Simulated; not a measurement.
Gas-phase electronic energies from the program, PBE0-D4/def2-TZVP geometries. CCSD(T)/CBS adds triple-zeta CCSD(T) − MP2 to the extrapolated MP2 energy (def2 sets, frozen cores). DFT in def2-TZVPP. B3LYP here is the variant with VWN-RPA as its local correlation; programs differ in this. For Se outer-core shells are correlated without core-valence functions, which leaves a few kJ/mol of doubt a bond. Scalar relativity is left out up to krypton. Each species was taken in one conformer, which may not be the lowest.

`FCO[SiH2][SeH]` + `ClBC1CO1` → `FCO[SiH2]BCl` + `[SeH]C1CO1`  (redistribution)

Task: Is it downhill or uphill in electronic energy at CCSD(T)/CBS, and by how much? (An estimate is asked.)

Result: Computed: Uphill: ΔE = +36.8 kcal/mol.

Task: What do these levels give: PBE-D4, r2SCAN-D4, B3LYP-D4, PBE, r2SCAN, B3LYP, HF/def2-TZVPP, MP2/def2-TZVPP, SCS-MP2/def2-TZVPP, CCSD/def2-TZVPP, SCS-MP2/def2-QZVPP, HF/CBS(def2)? (Estimate.)

Result: Computed: PBE-D4 34.8, r2SCAN-D4 37.1, B3LYP-D4 35.8, PBE 34.5, r2SCAN 37.0, B3LYP 35.2, HF/def2-TZVPP 36.7, MP2/def2-TZVPP 37.7, SCS-MP2/def2-TZVPP 36.2, CCSD/def2-TZVPP 35.5, SCS-MP2/def2-QZVPP 36.9, HF/CBS(def2) 36.8 kcal/mol.

Largest T1 diagnostic among the species: 0.013.

From PBE to PBE0 (25 % exact exchange), in def2-TZVPP and without D4, ΔE moves by +1.5 kcal/mol.

Wall-clock times of runs on species here (8 to 11 atoms): PBE-D4/def2-TZVPP single point (4 runs), 1.3 to 3.9 s each; CCSD(T)/def2-TZVPP single point (4 runs), 42 s to 3.1 min each. They ran on 2 to 4 threads of various AMD EPYC, Arm Neoverse and Intel Xeon processors. The hosts were shared with other jobs. The program was a development build.
